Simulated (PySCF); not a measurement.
The aim was a calculation of CH, charge +1, singlet, at a GFN2-xTB geometry (a state made from the parent by changing its charge) with CCSD/aug-cc-pVDZ (PySCF).

Input for PySCF:
```python
from pyscf import gto, scf, cc

mol = gto.Mole()
mol.atom = '''
    C    -0.000000   -0.000000   -0.171477
    H     0.000000    0.000000    1.028862
'''
mol.basis = 'aug-cc-pvdz'
mol.charge = 1
mol.spin = 0
mol.verbose = 4
mol.build()

mf = scf.RHF(mol)
mf.kernel()

mycc = cc.CCSD(mf, frozen=2)
mycc.kernel()
print('E(CCSD) = %.10f' % mycc.e_tot)
mf.analyze()
```

Output, abridged:

```
PySCF version 2.14.0

[INPUT] verbose = 4
[INPUT] num. atoms = 2
[INPUT] num. electrons = 6
[INPUT] charge = 1
[INPUT] spin (= nelec alpha-beta = 2S) = 0
[INPUT] symmetry False subgroup None
[INPUT] Mole.unit = angstrom
[INPUT] Symbol           X                Y                Z      unit          X                Y                Z       unit  Magmom
[...]
nuclear repulsion = 2.64513880288818
number of shells = 13
number of NR pGTOs = 46
number of NR cGTOs = 32
basis = aug-cc-pvdz
ecp = {}

******** <class 'pyscf.scf.hf.RHF'> ********
method = RHF
initial guess = minao
damping factor = 0
level_shift factor = 0
DIIS = <class 'pyscf.scf.diis.CDIIS'>
diis_start_cycle = 1
diis_space = 8
diis_damp = 0
SCF conv_tol = 1e-09
SCF conv_tol_grad = None
SCF max_cycles = 50
direct_scf = True
direct_scf_tol = 1e-13
Set gradient conv threshold to 3.16228e-05
Initial guess from minao.
init E= -37.8735711554948
[...]
cycle= 1 E= -37.7940325605932  delta_E= 0.0795  |g|= 0.471  |ddm|= 1.18
[...]
cycle= 2 E= -37.8960459984345  delta_E= -0.102  |g|= 0.0746  |ddm|= 0.629
[...]
cycle= 3 E= -37.898175791535  delta_E= -0.00213  |g|= 0.0195  |ddm|= 0.188
[...]
cycle= 4 E= -37.8984143680577  delta_E= -0.000239  |g|= 0.00279  |ddm|= 0.0565
[...]
cycle= 5 E= -37.8984200859078  delta_E= -5.72e-06  |g|= 0.000285  |ddm|= 0.0097
[...]
cycle= 6 E= -37.8984201399404  delta_E= -5.4e-08  |g|= 2.81e-05  |ddm|= 0.000854
[...]
cycle= 7 E= -37.8984201403902  delta_E= -4.5e-10  |g|= 3.85e-06  |ddm|= 9.39e-05
[...]
Extra cycle  E= -37.8984201403982  delta_E= -7.99e-12  |g|= 1.22e-06  |ddm|= 1.14e-05
converged SCF energy = -37.8984201403982

******** <class 'pyscf.cc.ccsd.CCSD'> ********
CC2 = 0
CCSD nocc = 1, nmo = 30
frozen orbitals 2
max_cycle = 50
direct = 0
conv_tol = 1e-07
conv_tol_normt = 1e-05
diis_space = 6
diis_start_cycle = 0
diis_start_energy_diff = 1e+09
Init t2, MP2 energy = -37.9207652003263  E_corr(MP2) -0.0223450599281537
Init E_corr(CCSD) = -0.0223450599286309
cycle = 1  E_corr(CCSD) = -0.0284385440048839  dE = -0.00609348408  norm(t1,t2) = 0.0372563
cycle = 2  E_corr(CCSD) = -0.0310135749059944  dE = -0.0025750309  norm(t1,t2) = 0.0240715
cycle = 3  E_corr(CCSD) = -0.0350171264823814  dE = -0.00400355158  norm(t1,t2) = 0.0170641
cycle = 4  E_corr(CCSD) = -0.0348794187302293  dE = 0.000137707752  norm(t1,t2) = 0.00382176
cycle = 5  E_corr(CCSD) = -0.0349189817122816  dE = -3.95629821e-05  norm(t1,t2) = 0.000661858
cycle = 6  E_corr(CCSD) = -0.0349093486085642  dE = 9.63310372e-06  norm(t1,t2) = 0.000124826
cycle = 7  E_corr(CCSD) = -0.0349079300398753  dE = 1.41856869e-06  norm(t1,t2) = 1.91173e-05
cycle = 8  E_corr(CCSD) = -0.0349089762452954  dE = -1.04620542e-06  norm(t1,t2) = 5.73877e-06
cycle = 9  E_corr(CCSD) = -0.0349089408084908  dE = 3.54368045e-08  norm(t1,t2) = 1.00082e-06
CCSD converged
E(CCSD) = -37.93332908120667  E_corr = -0.03490894080849084
E(CCSD) = -37.9333290812
**** SCF Summaries ****
Total Energy =                         -37.898420140398173
Nuclear Repulsion Energy =               2.645138802888185
One-electron Energy =                  -53.202621067451290
Two-electron Energy =                   12.659062124164935
Two-electron Coulomb Energy =           17.737593631260523
DFT Exchange-Correlation Energy =       -5.078531507095589
HOMO-LUMO gap [eV] =                    14.546284535179625
**** MO energy ****
[...]
 ** Mulliken pop on meta-lowdin orthogonal AOs  **
 ** Mulliken pop  **
[...]
 ** Mulliken atomic charges  **
charge of    0C =      0.74465
charge of    1H =      0.25535

WARN: System has nonzero charge 1; the dipole moment is origin-dependent.
Location of origin: [0. 0. 0.]

Dipole moment(X, Y, Z, Debye): -0.00000,  0.00000,  1.58186
```

**Question.** Diagnose this run.

**Answer.** `frozen` counts orbitals, not electrons. CH⁺ has one core orbital (C 1s), so `frozen=2` also freezes a valence orbital and leaves only one occupied orbital correlated (`nocc = 1`). The run ends without an error, but with the wrong result: -37.93333 Eh against -38.00239 Eh for the correct input (43.34 kcal/mol). Mend: give the number of core orbitals, or none as in the mended run.
```diff
-mycc = cc.CCSD(mf, frozen=2)
+mycc = cc.CCSD(mf)
 mycc.kernel()
```
